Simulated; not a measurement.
Calculated with an electronic-structure code (gas phase, PBE0-D4/def2-TZVP geometries, no zero-point term in ΔE). CBS: MP2 limit from def2 TZ/QZ plus the TZ coupled-cluster correction, frozen cores. This one scheme is used for every species. DFT in def2-TZVPP. For Se outer-core shells are correlated without core-valence functions, which leaves a few kJ/mol of doubt a bond. Scalar relativity is left out up to krypton. One conformer a species, not always the lowest. Close contacts that the SMILES don't draw, and that count in the energies: Se···B 2.31 Å in `BC(O)=[Se]`.

Reaction (ligand exchange at a B–C bond): `BC(O)=[Se]` + `O[SiH](O)[SiH3]` → `BO[SiH](O)[SiH3]` + `OC=[Se]`

(1) Is it downhill or uphill in electronic energy at CCSD(T)/CBS, and by how much? (An estimate is asked.)

(2) What do these levels give: r2SCAN-D4, ωB97X-V, B2PLYP, PBE0, MP2/def2-TZVPP, SCS-MP2/def2-TZVPP, HF/def2-QZVPP, MP2/def2-QZVPP, SCS-MP2/def2-QZVPP, HF/CBS(def2), MP2/CBS(def2), CCSD/CBS(def2)? (Best estimate.)

Largest T1 diagnostic among the species: 0.019.

## Answers

(1) The calculation gave: Downhill: ΔE = -88.8 kJ/mol.

(2) The calculation gave: r2SCAN-D4 -73.5, ωB97X-V -90.7, B2PLYP -90.2, PBE0 -71.1, MP2/def2-TZVPP -85.0, SCS-MP2/def2-TZVPP -96.0, HF/def2-QZVPP -126.8, MP2/def2-QZVPP -85.3, SCS-MP2/def2-QZVPP -96.4, HF/CBS(def2) -127.0, MP2/CBS(def2) -84.4, CCSD/CBS(def2) -94.6 kJ/mol.

From PBE to PBE0 (25 % exact exchange), in def2-TZVPP and without D4, ΔE moves by −8.6 kJ/mol. In def2-TZVPP, CCSD(T) changes the Hartree–Fock value by +35.4 kJ/mol (the triples alone add +5.8 kJ/mol) and MP2 changes it by +39.8 kJ/mol.

Wall-clock times of runs on species here (5 to 12 atoms): PBE0-D4/def2-TZVPP single point (4 runs), 1.6 to 3.6 s each on 2 to 4 threads; PBE0-D4/def2-TZVP vibrational analysis (3 runs), 39 s to 1.9 min each on 2 threads, plus one NVIDIA H100 GPU for one of the runs. They ran on various AMD EPYC and Arm Neoverse processors. The hosts and some GPUs were shared, so the times are rough. The program was a development build.
